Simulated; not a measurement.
The numbers below are computed, except where a source is named.
Mn, configuration [Ar] 3d5 4s2 (the NIST ground configuration).

Code: a radial shooting solver on a logarithmic mesh with Libxc functionals. Model: Dirac Kohn-Sham, LDA (Slater exchange, Perdew-Wang correlation), spin-unpolarised, spherical densities, point nucleus; open shells fill j = l - 1/2 first.

Energy parts (hartree):
| part | energy |
|---|---|
| total | -1156.17025 |
| kinetic | 1170.43124 |
| electron-nucleus | -2764.46965 |
| Hartree | 487.62623 |
| exchange-correlation | -49.75809 |

Orbitals (lengths in bohr, moments of r in powers of bohr; <r^-3> diverges for s and p1/2; r(max) is where P^2 peaks):
| orbital | occ. | eigenvalue (hartree) | r(max) | <r^4> | <r^-3> | small-component weight |
|---|---|---|---|---|---|---|
| 1s1/2 | 2 | -235.6805 | 0.03994 | 0.00006440 | - | 8.04e-03 |
| 2s1/2 | 2 | -27.26442 | 0.2330 | 0.01502 | - | 1.46e-03 |
| 2p1/2 | 2 | -23.38828 | 0.1867 | 0.01127 | - | 1.44e-03 |
| 2p3/2 | 4 | -23.00598 | 0.1891 | 0.01173 | 408.3 | 1.42e-03 |
| 3s1/2 | 2 | -3.13636 | 0.7365 | 1.155 | - | 3.16e-04 |
| 3p1/2 | 2 | -2.03198 | 0.7466 | 1.620 | - | 2.78e-04 |
| 3p3/2 | 4 | -1.98492 | 0.7537 | 1.689 | 50.57 | 2.74e-04 |
| 3d3/2 | 4 | -0.25899 | 0.7562 | 12.17 | 4.091 | 1.65e-04 |
| 3d5/2 | 1 | -0.25463 | 0.7589 | 12.50 | 4.019 | 1.64e-04 |
| 4s1/2 | 2 | -0.19399 | 2.491 | 206.4 | - | 2.94e-05 |
| 4p1/2 | 0 | -0.05505 | 3.366 | 1009 | - | 1.43e-05 |
| 4p3/2 | 0 | -0.05347 | 3.406 | 1056 | 1.708 | 1.40e-05 |
| 5s1/2 | 0 | -0.00130 | 9.808 | 472300 | - | 1.58e-06 |

The highest occupied level is 4s1/2 at -5.279 eV. The density falls to 0.001 e/bohr^3 at r = 4.53 bohr.

The run behind this took 0.16 s of wall time on one thread (processor not recorded).
